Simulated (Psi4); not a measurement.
The Psi4 input:
```
memory 2 GB

molecule mol {
0 1
C    -2.400861   -0.093333    0.002877
C    -0.903103   -0.032131    0.012584
C    -0.149055   -1.188040    0.173211
C     1.233345   -1.138534    0.161799
C     1.883899    0.071158   -0.011041
C     1.142750    1.228930   -0.172474
C    -0.239818    1.175935   -0.160642
H    -2.831019    0.854668    0.317638
H    -2.761195   -0.881127    0.660799
H    -2.757855   -0.308135   -1.005167
H    -0.651361   -2.135614    0.309675
H     1.804901   -2.046489    0.290024
H     2.963253    0.111465   -0.018222
H     1.643108    2.177214   -0.306473
H    -0.812778    2.084109   -0.286158
}

set {
  basis sto-3g
  reference uks
}

energy('pbe')
print_variables()
```

Question: What is the computed number of basis functions (Psi4 with PBE/STO-3G)?

Answer: 43

Question: Give the total energy at the level PBE/STO-3G.

Answer: -267.907092 Ha

Question: What nuclear repulsion energy does PBE/STO-3G give?

Answer: 270.9580 Eh

Question: Estimate the dipole moment that PBE/STO-3G returns for this input.

Answer: 0.38 D
